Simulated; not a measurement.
The same group exchange along the group F, Cl, Br.

Computed with an electronic-structure code on PBE0-D4/def2-TZVP structures; ΔE is electronic, products minus reactants. CCSD(T)/CBS is the MP2 limit (def2-TZVPP, def2-QZVPP) plus CCSD(T) − MP2 in def2-TZVPP, frozen cores. This one scheme is used for every species. DFT in def2-TZVPP. For Br outer-core shells are correlated without core-valence functions, which leaves a few kJ/mol of doubt a bond. Scalar relativity is left out up to krypton. Each species was taken in one conformer, which may not be the lowest.

| reaction | revPBE-D4 (kcal/mol) | PBE0-D4 (kcal/mol) | CCSD(T)/CBS(def2) (kcal/mol) |
| --- | --- | --- | --- |
| `COBF` + CH₄ → `CBOC` + H–F | 33.1 | 34.2 | 34.0 |
| `COBCl` + CH₄ → `CBOC` + HCl | 21.9 | 21.7 | 21.5 |
| `COBBr` + CH₄ → `CBOC` + HBr | 19.4 | 19.3 | 19.8 |

Largest T1 diagnostic: 0.013, for `COBF`.

Wall-clock times of runs on species here: PBE0-D4/def2-TZVP vibrational analysis (8 runs), 1.2 s to 2.5 min each. They ran on 2 threads of AMD EPYC 7R13 (where recorded). Some shared hosts; development build.
